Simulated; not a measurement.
Results at the PBE0-D4/def2-TZVP geometry: size of the dipole moment (PBE/def2-TZVPP) 1.98 D; size of the dipole moment (B3LYP/def2-TZVPP) 2.03 D; LUMO energy (ωB97M-V/def2-TZVPP) -0.13 eV.

Each molecule was computed in one conformer, which needn't be the lowest.

(1) Which molecule gave them?
A. `C[O][Mg][CH3]`
B. `C[CH](C)[Mg][Cl]`
C. `[SiH3][O][Mg][SH]`
D. `[OH][Mg][F]`

## Answers

(1) D. The others give `C[CH](C)[Mg][Cl]`: 2.36, 2.32, 0.17; `C[O][Mg][CH3]`: 0.52, 0.42, 0.41; `[SiH3][O][Mg][SH]`: 0.95, 0.85, -0.22.

B3LYP here is the variant with VWN-RPA as its local correlation; programs differ in this.

Wall-clock times of runs on species here: PBE0-D4/def2-TZVP vibrational analysis (4 runs), 8 s to 3.1 min each. They ran on 2 to 4 threads of Arm Neoverse V2 (where recorded). Some shared hosts; development build.
